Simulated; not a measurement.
Results of a calculation; reference values are marked as such.
All-electron atom: Li I in [He] 2s1. Level of theory: scalar-relativistic Kohn-Sham, PBE, spin-polarised, spherical densities, finite nucleus; open shells are filled with parallel spins first; Fermi nuclear charge, rms radius 2.444 fm (a radial shooting solver on a logarithmic mesh with Libxc functionals).

Unscreened Slater integrals over Kohn-Sham orbitals (cm^-1). They are taken over the spin-up orbitals. Empty in this configuration: 2p.

integral,value
"F0(2s,2s)",52538
"F0(2s,1s)",73075
"G0(2s,1s)",4003.9
"F0(2s,2p)",46648
"G1(2s,2p)",29315
"F0(1s,1s)",358360
"F0(1s,2p)",59346
"G1(1s,2p)",2404.9
"F0(2p,2p)",42207
"F2(2p,2p)",19855

The run behind this took 0.13 s (wall time) on one thread (processor not recorded).
